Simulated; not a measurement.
Species: Xe V. Configuration: [Kr] 4d9 5s2 5p2 5d1 (not the ground configuration). Calculated with a radial shooting solver on a logarithmic mesh with Libxc functionals: Dirac Kohn-Sham, PBEsol, spin-unpolarised, spherical densities, finite nucleus; open shells are shared between the two j in proportion to 2j + 1; Fermi nuclear charge, rms radius 4.7859 fm.

Normalised radial functions P(r) = r R(r) (large component), r in bohr:

r           5s1/2    5p1/2    5p3/2
0.00165    0.0452   0.0028   0.0010
0.002183   0.0566   0.0040   0.0017
0.002911   0.0706   0.0060   0.0029
0.003883   0.0868   0.0091   0.0050
0.005179   0.1043   0.0138   0.0085
0.006908   0.1217   0.0212   0.0143
0.00914    0.1355   0.0320   0.0233
0.01219    0.1418   0.0486   0.0377
0.01626    0.1331   0.0724   0.0592
0.02169    0.1011   0.1044   0.0895
0.02892    0.0392   0.1432   0.1280
0.03858   -0.0516   0.1822   0.1696
0.05104   -0.1506   0.2058   0.1997
0.06808   -0.2227   0.1908   0.1963
0.0908    -0.2057   0.1095   0.1294
0.1211    -0.0597  -0.0437  -0.0131
0.1615     0.1735  -0.2198  -0.1919
0.2137     0.3327  -0.3043  -0.2978
0.285      0.2392  -0.1859  -0.2130
0.3802    -0.1293   0.1313   0.0837
0.5071    -0.4737   0.4251   0.3955
0.6763    -0.3934   0.3923   0.4146
0.8948     0.1390  -0.0271   0.0398
1.193      0.7352  -0.5803  -0.5131
1.592      0.9244  -0.8680  -0.8442
2.123      0.6619  -0.7366  -0.7578
2.832      0.2809  -0.3843  -0.4160
3.747      0.0690  -0.1219  -0.1393
4.997      0.0079  -0.0196  -0.0239
6.665      0.0003  -0.0013  -0.0018

5s1/2: eigenvalue -66.347 eV, 4 radial nodes at r = 0.0331, 0.131, 0.348, 0.842 bohr, <r> = 1.66 bohr, 90 % of the charge inside 2.36 bohr. 5p1/2: eigenvalue -53.065 eV, 3 radial nodes at r = 0.113, 0.342, 0.882 bohr, <r> = 1.83 bohr, 90 % of the charge inside 2.62 bohr. 5p3/2: eigenvalue -50.973 eV, 3 radial nodes at r = 0.118, 0.355, 0.914 bohr, <r> = 1.89 bohr, 90 % of the charge inside 2.70 bohr.

Cost: the calculation behind this took 0.15 s of wall time on one thread (processor not recorded).
